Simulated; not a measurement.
Problem. Cf IV, 95 electrons, occupied as [Rn] 5f9 (the NIST ground configuration). All-electron calculation, scalar-relativistic Kohn-Sham, PBE, spin-polarised, spherical densities, finite nucleus; open shells are filled with parallel spins first (spin-orbit coupling, left out, can overturn this in heavy ions); Fermi nuclear charge, rms radius 5.84 fm (estimated from 0.836 A^(1/3) + 0.57 fm). Program: a radial shooting solver on a logarithmic mesh with Libxc functionals. Some entries of the table are withheld. Estimate them.

orbital,occ.,eigenvalue (hartree),r(max) (bohr),<r> (bohr)
1s down,1,-4980.111,0.007212,0.01240
1s up,1,-4980.111,0.007212,0.01240
2s up,1,-955.3838,0.04370,0.05199
2s down,1,-955.3830,0.04370,0.05199
2p up,3,-775.3223,0.03806,0.04935
2p down,3,-775.3216,0.03806,0.04935
3s up,1,-246.8574,0.1242,0.1343
3s down,1,-246.8327,0.1242,0.1343
3p up,3,-197.5908,0.1286,0.1400
3p down,3,-197.5646,0.1286,0.1400
3d up,5,-158.8554,0.1055,0.1278
3d down,5,-158.8347,0.1055,0.1278
4s up,1,-65.94883,0.2757,0.2889
4s down,1,-65.93324,0.2758,0.2890
4p up,3,-49.89101,0.2978,0.3140
4p down,3,-49.87821,0.2978,0.3140
4d up,5,-35.14418,0.3003,0.3247
4d down,5,-35.12981,0.3003,0.3246
4f up,7,-20.04569,0.2576,0.3156
4f down,7,-20.02233,0.2577,0.3156
5s up,1,-15.88334,0.5639,0.5898
5s down,1,-15.80808,0.5632,0.5888
5p up,3,-10.77905,0.6300,0.6673
5p down,3,-10.68223,0.6289,0.6659
5d up,5,-5.79104,0.7040,0.7723
5d down,5,-5.67740,0.7023,0.7709
6s up,1,-3.15030,1.180,1.284
6s down,1,-3.04981,1.184,1.293
6p up,3,-1.92076,1.420,1.588
6p down,3,-1.84902,1.432,1.610
5f up,7,-1.25465,0.8647,1.115
5f down,2,-1.14417,0.8638,1.137
7s up,0,-0.88643,2.755,2.985
6d up,0,-0.87292,1.965,2.327
7s down,0,-0.86705,2.793,3.024
6d down,0,-0.83986,2.007,2.385
7p up,0,-0.62638,(1),3.726
7p down,0,-0.61310,(2),3.778

Solution. 
(1) 7p up r(max) (bohr): 3.463
(2) 7p down r(max) (bohr): 3.512

Run time: the calculation behind this took 0.47 s (wall time) on one thread (processor not recorded).
